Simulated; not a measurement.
Values are calculated unless marked as measured or tabulated.
Neutral californium inside a hard spherical wall (all orbitals vanish at R), configuration held at [Rn] 5f10 7s2 and not refilled when levels cross. Level of theory: scalar-relativistic Kohn-Sham, PBE, spin-unpolarised, spherical densities, finite nucleus; Fermi nuclear charge, rms radius 5.84 fm (estimated from 0.836 A^(1/3) + 0.57 fm) (a radial shooting solver on a logarithmic mesh with Libxc functionals). Eigenvalues in eV, with the zero of energy where the potential of the charges vanishes at infinity; a dash marks a level that is unbound or too diffuse for the functional's potential to be trusted. A positive occupied level is held by the wall or, in an anion where self-interaction has pushed it up, behind a barrier. The pressure on the wall is -dE/dV.

R (bohr) = free: E (hartree) -32912.9520; kinetic (hartree) 39784.224; e(6s) -56.087; e(6p) -24.165; e(5f) -4.094; e(7s) -3.964; e(7p, empty) -0.878; e(6d, empty) -0.771; pressure (GPa) 0
R (bohr) = 20: E (hartree) -32912.9520; kinetic (hartree) 39784.224; e(6s) -56.087; e(6p) -24.165; e(5f) -4.094; e(7s) -3.964; e(7p, empty) -0.876; e(6d, empty) -0.771; pressure (GPa) < 0.0001
R (bohr) = 15: E (hartree) -32912.9520; kinetic (hartree) 39784.224; e(6s) -56.086; e(6p) -24.163; e(5f) -4.092; e(7s) -3.962; e(7p, empty) -0.850; e(6d, empty) -0.765; pressure (GPa) 0.000119
R (bohr) = 10: E (hartree) -32912.9501; kinetic (hartree) 39784.243; e(6s) -55.963; e(6p) -24.042; e(5f) -3.972; e(7s) -3.861; e(7p, empty) -0.439; e(6d, empty) -0.601; pressure (GPa) 0.0446
R (bohr) = 7: E (hartree) -32912.9162; kinetic (hartree) 39784.464; e(6s) -55.039; e(6p) -23.139; e(5f) -3.064; e(7s) -2.888; e(7p, empty) 1.751; e(6d, empty) 0.449; pressure (GPa) 1.65
R (bohr) = 6: E (hartree) -32912.8570; kinetic (hartree) 39784.768; e(6s) -54.120; e(6p) -22.261; e(5f) -2.154; e(7s) -1.627; e(7p, empty) 4.190; e(6d, empty) 1.552; pressure (GPa) 6.11
R (bohr) = 5: E (hartree) -32912.6870; kinetic (hartree) 39785.548; e(6s) -52.399; e(6p) -20.662; e(5f) -0.420; e(7s) 1.369; e(7p, empty) 9.535; e(6d, empty) 3.780; pressure (GPa) 26.6
R (bohr) = 3.5: E (hartree) -32911.2684; kinetic (hartree) 39791.817; e(6s) -44.680; e(6p) -13.376; e(5f) 7.886; e(7s) 19.856; e(7p, empty) 37.986; e(6d, empty) 14.925; pressure (GPa) 468
R (bohr) = 3: E (hartree) -32909.2726; kinetic (hartree) 39800.325; e(6s) -37.563; e(6p) -5.889; e(5f) 16.002; e(7s) 40.516; e(7p, empty) 66.225; e(6d, empty) 26.247; pressure (GPa) 1600
R (bohr) = 2.5: E (hartree) -32903.8714; kinetic (hartree) 39821.832; e(6s) -23.282; e(6p) 10.892; e(5f) 32.247; e(7s) 86.705; e(7p, empty) 124.73; e(6d, empty) 50.880; pressure (GPa) 6610
R (bohr) = 2: E (hartree) -32886.8468; kinetic (hartree) 39884.106; e(6s) 11.611; e(6p) 55.447; e(5f) 67.685; e(7s) 201.70; e(7p, empty) 261.45; e(6d, empty) 113.25; pressure (GPa) 35100

Time and hardware: 11 timed runs behind this took 0.2 to 0.27 s of wall time each (median 0.25 s), on one thread (processor not recorded).
